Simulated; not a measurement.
Reaction (hydrogenolysis of a C–Cl bond): `C#CB(C)CCl` + H₂ → `C#CB(C)C` + HCl

Isolated molecules relaxed with PBE0-D4/def2-TZVP; ΔE leaves out vibrations. CCSD(T)/CBS adds triple-zeta CCSD(T) − MP2 to the extrapolated MP2 energy (def2 sets, frozen cores). This one scheme is used for every species. DFT in def2-TZVPP. B3LYP here is the variant with VWN-RPA as its local correlation; programs differ in this. Each species was taken in one conformer, which may not be the lowest.

```
             level  ΔE (kcal/mol)  difference from CCSD(T)/CBS
            PBE-D4          -19.8                          1.6
         r2SCAN-D4          -21.0                          0.4
          B3LYP-D4          -20.9                          0.5
           ωB97M-V          -21.6                         -0.2
            B2PLYP          -22.2                         -0.8
               PBE          -21.2                          0.2
            r2SCAN          -21.3                          0.1
              PBE0          -22.8                         -1.4
     HF/def2-TZVPP          -26.2                         -4.8
   CCSD/def2-TZVPP          -23.2                         -1.8
CCSD(T)/def2-TZVPP          -21.7                         -0.3
    MP2/def2-QZVPP          -20.5                          0.9
SCS-MP2/def2-QZVPP          -21.0                          0.4
      HF/CBS(def2)          -26.3                         -4.9
     MP2/CBS(def2)          -20.3                          1.1
    CCSD/CBS(def2)          -22.8                         -1.4
       CCSD(T)/CBS          -21.4                            0
```

Largest T1 diagnostic among the species: 0.012.

The D4 term adds +2.3 kcal/mol with B3LYP and +1.2 kcal/mol with PBE0; it sums over pairs of atoms, weighted by their polarisabilities, and B3LYP, whose exchange is more repulsive, gets the larger term. From PBE to PBE0 (25 % exact exchange), in def2-TZVPP and without D4, ΔE moves by −1.5 kcal/mol. In def2-TZVPP, CCSD(T) changes the Hartree–Fock value by +4.5 kcal/mol (the triples alone add +1.5 kcal/mol) and MP2 changes it by +5.5 kcal/mol.

CCSD(T)/CBS has its own doubt, a few kJ/mol and more with outer-core shells, so smaller differences from it don't rank the levels.

Wall times of runs on species here (2 to 12 atoms): CCSD(T)/def2-QZVPP single point (2 runs), 0.15 to 0.95 s each on 2 threads; PBE0-D4/def2-TZVP vibrational analysis (3 runs), 0.15 s to 3.7 min each on 2 to 4 threads; PBE0-D4/def2-TZVPP single point (4 runs), 0.05 to 4.1 s each on 2 to 4 threads; r2SCAN-D4/def2-TZVPP single point (4 runs), 0.2 to 7 s each on 2 to 4 threads; PBE0-D4/def2-TZVP relaxation (4 runs), 0.15 to 39 s each on 2 to 4 threads; CCSD(T)/def2-TZVPP single point (4 runs), 0.1 s to 4.9 min each on 2 to 4 threads. The processor was Arm Neoverse V1 (where recorded). Some hosts were shared with other jobs. The program was a development build.
